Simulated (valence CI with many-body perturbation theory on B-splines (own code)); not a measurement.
Th LXXXIV: E2, M1 decay

Computed by configuration interaction combined with many-body perturbation theory (CI+MBPT): five valence electrons over a frozen Dirac-Fock core [He], radial functions for each j: 11 s, 11 p, 10 d, 8 f, 5 g, 2 h, with the one-electron correlation potential Σ1 (screened to all orders), the two-electron term Σ2, the three-electron term Σ3, Breit, model QED; selected single and double excitations, second order for the rest, scaled by the run's own slope (own B-spline code, finite nucleus).

No measured spectrum was set against this ion. As an estimate, large intervals hold to a few tenths of a per cent, small ones and those within an open d or f shell to about a per cent. Among the levels kept, up to 7100 cm⁻¹ of a level comes from second order outside the variational space, and about a tenth of that is noise between levels of different J, which matters for small intervals.

Lines 1 to 50 of 120 in falling wavelength, among levels below 1636.4 Ry, chosen from the decays that carry over 1 % of a level's rate. Wavelengths and rates use the calculated energies. Electric multipoles are in the length gauge, E1 and E2 with the static RPA response of the core. Weak lines are less certain than strong ones. Lines between different terms over intervals too small for the method are left out, as are lines whose strength nearly cancels.

Levels are named by their leading jj configuration (3d3/2^4 stands for four electrons in 3d with j = 3/2), which in mixed levels can hold well under half, so a name can repeat and another be missing. Letters in brackets count levels of one name in rising energy.

```tsv
λ vac (Å)	Upper	Lower	Type	A (s⁻¹)	Branch %
3.505	(2s^2 2p1/2 2p3/2^2) J=3/2	(2s^2 2p1/2^2 2p3/2) J=3/2	M1	3.87e+11	99.6
3.493	(2s^2 2p3/2^3) J=3/2	(2s^2 2p1/2 2p3/2^2) J=1/2	M1	9.68e+10	8.1
3.491	(2s^2 2p1/2 2p3/2 3p3/2) J=5/2 [a]	(2s^2 2p1/2^2 3p3/2) J=3/2	M1	2.48e+11	1.4
3.486	(2s^2 2p1/2 2p3/2 3p3/2) J=1/2 [a]	(2s^2 2p1/2^2 3p3/2) J=3/2	M1	1.92e+11	1.0
3.484	(2s^2 2p1/2 2p3/2^2) J=5/2	(2s^2 2p1/2^2 2p3/2) J=3/2	M1	6.39e+10	91.8
3.484	(2s^2 2p1/2 2p3/2^2) J=5/2	(2s^2 2p1/2^2 2p3/2) J=3/2	E2	5.70e+09	8.2
3.480	(2s^2 2p1/2 2p3/2 3p1/2) J=1/2	(2s^2 2p1/2^2 3p1/2) J=1/2	M1	2.63e+11	4.4
3.475	(2s^2 2p1/2 2p3/2 3p1/2) J=3/2 [a]	(2s^2 2p1/2^2 3p1/2) J=1/2	M1	1.90e+11	2.7
3.465	(2s^2 2p3/2^2 3p1/2) J=3/2	(2s^2 2p1/2 2p3/2 3p1/2) J=3/2 [b]	M1	2.10e+11	1.5
3.420	(2s^2 2p3/2^3) J=3/2	(2s^2 2p1/2 2p3/2^2) J=5/2	M1	1.03e+11	8.6
3.412	(2s^2 2p1/2 2p3/2^2) J=1/2	(2s^2 2p1/2^2 2p3/2) J=3/2	M1	2.04e+11	97.8
3.412	(2s^2 2p1/2 2p3/2^2) J=1/2	(2s^2 2p1/2^2 2p3/2) J=3/2	E2	4.52e+09	2.2
3.403	(2s^2 2p3/2^2 3p1/2) J=5/2	(2s^2 2p1/2 2p3/2 3p1/2) J=5/2	M1	1.91e+11	1.4
3.400	(2s^2 2p3/2^3) J=3/2	(2s^2 2p1/2 2p3/2^2) J=3/2	M1	4.07e+11	34.1
3.393	(2s^2 2p3/2^2 3p1/2) J=5/2	(2s^2 2p1/2 2p3/2 3p1/2) J=3/2 [a]	M1	1.97e+11	1.5
3.388	(2s^2 2p3/2^2 3p1/2) J=3/2	(2s^2 2p1/2 2p3/2 3p1/2) J=1/2	M1	1.69e+11	1.2
3.317	(2s^2 2p3/2^2 3p1/2) J=1/2	(2s^2 2p1/2 2p3/2 3p1/2) J=3/2 [a]	M1	2.07e+11	1.6
3.312	(2s^2 2p3/2^2 3p1/2) J=1/2	(2s^2 2p1/2 2p3/2 3p1/2) J=1/2	M1	1.43e+11	1.1
1.777	(2s^2 2p1/2^2 5g9/2) J=9/2	(2s^2 2p1/2^2 3d5/2) J=5/2	E2	3.93e+12	1.8
1.716	(2s^2 2p1/2^2 5g7/2) J=7/2	(2s^2 2p1/2^2 3d3/2) J=3/2	E2	3.66e+12	1.7
0.9522	(2s^2 2p1/2 2p3/2 3p1/2) J=1/2	(2s^2 2p1/2 2p3/2^2) J=1/2	M1	1.50e+11	2.5
0.9518	(2s^2 2p1/2 2p3/2 3p1/2) J=3/2 [a]	(2s^2 2p1/2 2p3/2^2) J=1/2	E2	8.34e+11	11.7
0.9518	(2s^2 2p1/2 2p3/2 3p1/2) J=3/2 [a]	(2s^2 2p1/2 2p3/2^2) J=1/2	M1	7.88e+10	1.1
0.9510	(2s^2 2p1/2 2p3/2 3p1/2) J=5/2	(2s^2 2p1/2 2p3/2^2) J=1/2	E2	1.74e+12	19.7
0.9470	(2s^2 2p1/2^2 3p1/2) J=1/2	(2s^2 2p1/2^2 2p3/2) J=3/2	E2	8.94e+12	94.1
0.9470	(2s^2 2p1/2^2 3p1/2) J=1/2	(2s^2 2p1/2^2 2p3/2) J=3/2	M1	4.55e+11	4.8
0.9468	(2s^2 2p1/2 2p3/2 3p1/2) J=1/2	(2s^2 2p1/2 2p3/2^2) J=5/2	E2	1.82e+12	30.2
0.9464	(2s^2 2p1/2 2p3/2 3p1/2) J=3/2 [a]	(2s^2 2p1/2 2p3/2^2) J=5/2	M1	2.82e+11	3.9
0.9464	(2s^2 2p1/2 2p3/2 3p1/2) J=3/2 [a]	(2s^2 2p1/2 2p3/2^2) J=5/2	E2	1.13e+11	1.6
0.9463	(2s^2 2p1/2 2p3/2 3p1/2) J=3/2 [b]	(2s^2 2p1/2 2p3/2^2) J=1/2	E2	9.01e+11	7.0
0.9455	(2s^2 2p1/2 2p3/2 3p1/2) J=5/2	(2s^2 2p1/2 2p3/2^2) J=5/2	E2	5.05e+12	57.1
0.9455	(2s^2 2p1/2 2p3/2 3p1/2) J=5/2	(2s^2 2p1/2 2p3/2^2) J=5/2	M1	2.17e+11	2.5
0.9452	(2s^2 2p1/2 2p3/2 3p1/2) J=1/2	(2s^2 2p1/2 2p3/2^2) J=3/2	E2	2.74e+12	45.5
0.9452	(2s^2 2p1/2 2p3/2 3p1/2) J=1/2	(2s^2 2p1/2 2p3/2^2) J=3/2	M1	3.87e+11	6.4
0.9448	(2s^2 2p1/2 2p3/2 3p1/2) J=3/2 [a]	(2s^2 2p1/2 2p3/2^2) J=3/2	E2	5.29e+12	74.0
0.9443	(2s^2 2p3/2^2 3p1/2) J=3/2	(2s^2 2p3/2^3) J=3/2	E2	1.80e+12	13.2
0.9443	(2s^2 2p3/2^2 3p1/2) J=3/2	(2s^2 2p3/2^3) J=3/2	M1	4.56e+11	3.4
0.9442	(2s^2 2p3/2^2 3p1/2) J=5/2	(2s^2 2p3/2^3) J=3/2	E2	6.24e+12	46.9
0.9440	(2s^2 2p1/2 2p3/2 3p1/2) J=5/2	(2s^2 2p1/2 2p3/2^2) J=3/2	E2	1.26e+12	14.3
0.9409	(2s^2 2p1/2 2p3/2 3p1/2) J=3/2 [b]	(2s^2 2p1/2 2p3/2^2) J=5/2	E2	4.95e+12	38.3
0.9394	(2s^2 2p1/2 2p3/2 3p1/2) J=3/2 [b]	(2s^2 2p1/2 2p3/2^2) J=3/2	E2	4.97e+11	3.8
0.9394	(2s^2 2p1/2 2p3/2 3p1/2) J=3/2 [b]	(2s^2 2p1/2 2p3/2^2) J=3/2	M1	2.10e+11	1.6
0.9382	(2s^2 2p3/2^2 3p1/2) J=1/2	(2s^2 2p3/2^3) J=3/2	E2	4.66e+12	36.3
0.9382	(2s^2 2p3/2^2 3p1/2) J=1/2	(2s^2 2p3/2^3) J=3/2	M1	2.36e+11	1.8
0.8817	(2s^2 2p3/2^2 3d5/2) J=9/2	(2s 2p1/2 2p3/2^3) J=5/2	E2	7.46e+11	4.5
0.8810	(2s 2p1/2 2p3/2^2 3p3/2) J=7/2 [a]	(2s 2p1/2 2p3/2^3) J=3/2 [a]	E2	1.37e+12	1.4
0.8801	(2s 2p1/2 2p3/2^2 3p3/2) J=9/2	(2s 2p1/2 2p3/2^3) J=5/2	E2	1.02e+12	4.2
0.8784	(2s^2 2p1/2 2p3/2 3p3/2) J=3/2 [b]	(2s^2 2p1/2 2p3/2^2) J=1/2	E2	1.76e+12	11.3
0.8779	(2s^2 2p1/2 2p3/2 3p3/2) J=5/2 [b]	(2s^2 2p1/2 2p3/2^2) J=1/2	E2	1.85e+12	9.8
0.8774	(2s 2p1/2^2 2p3/2 3p3/2) J=1/2 [b]	(2s 2p1/2^2 2p3/2^2) J=3/2	E2	5.65e+12	3.5
```

Run time: the calculation behind this took 2.5 min on one thread of Arm Neoverse V2. The host was shared, so the time is rough.
